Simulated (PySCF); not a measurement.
A side-by-side comparison of computed properties.

First species: C₄H₁₃NOSi.
Numbering: `[CH3:1][CH2:2][O:3][CH2:4][SiH2:5][NH:6][CH3:7]` (hydrogens: H8, H9, H10 on C1; H11, H12 on C2; H13, H14 on C4; H15, H16 on Si5; H17 on N6; H18, H19, H20 on C7)

Second species: C₄H₉NO₂Si₂.
SMILES: `[SiH3]Cc1nocc1O[SiH3]`

Levels: PBE0/pcSseg-1 for dipole moment, HOMO energy, LUMO energy and HOMO–LUMO gap; GFN2-xTB for rotational constant A and rotational constant C. Geometries: GFN2-xTB. Each species is one conformer at its optimised geometry, gas phase, non-relativistic unless stated; the electronic structure was computed with PySCF and density fitting.

The conformers computed, where there is a choice (atom-mapped SMILES and torsion angles):
- `[CH3:1][CH2:2][O:3][CH2:4][SiH2:5][NH:6][CH3:7]`: C1–C2–O3–C4 180°, C2–O3–C4–Si5 178°, O3–C4–Si5–N6 58°, C4–Si5–N6–C7 180°
- `[SiH3:1][CH2:2][c:3]1[n:4][o:5][cH:6][c:7]1[O:8][SiH3:9]`: Si1–C2–C3–N4 104°, C6–C7–O8–Si9 1°

(1) Which of the two has the higher LUMO energy, and by how much?

(2) Which has the higher HOMO energy?

(3) Which has the higher HOMO–LUMO gap?

(4) Which has the higher dipole moment?

(5) Which of the two has the higher rotational constant C, and by how much?

(6) Which of the two has the higher rotational constant A, and by how much?

Answers

(1) The first: 1.01 eV against -0.30 eV, a difference of 1.31 eV.

(2) The first: -6.52 eV against -7.09 eV, a difference of 0.57 eV.

(3) The first: 7.53 eV against 6.79 eV, a difference of 0.74 eV.

(4) The second: 3.45 D against 0.94 D, a difference of 2.51 D.

(5) The first: 0.781 GHz against 0.594 GHz, a difference of 0.187 GHz.

(6) The first: 4.178 GHz against 1.387 GHz, a difference of 2.791 GHz.

On the first: A dipole of 0.94 D is allowed in C1, and pure rotational transitions are dipole-allowed. The dipole equals about 3.1 × 10⁻³⁰ C·m (1 D = 3.33564 × 10⁻³⁰ C·m).

On the second: The dipole equals about 11.5 × 10⁻³⁰ C·m (1 D = 3.33564 × 10⁻³⁰ C·m). A dipole of 3.45 D is allowed in C1, and pure rotational transitions are dipole-allowed.

Time and hardware: of two timed runs behind this (PBE0/pcSseg-1 NMR shielding; inputs of 18 to 20 atoms), the shorter needed 55 s of wall time and the longer 79 s, on one thread of Arm Neoverse N1. The hosts were shared with other jobs.
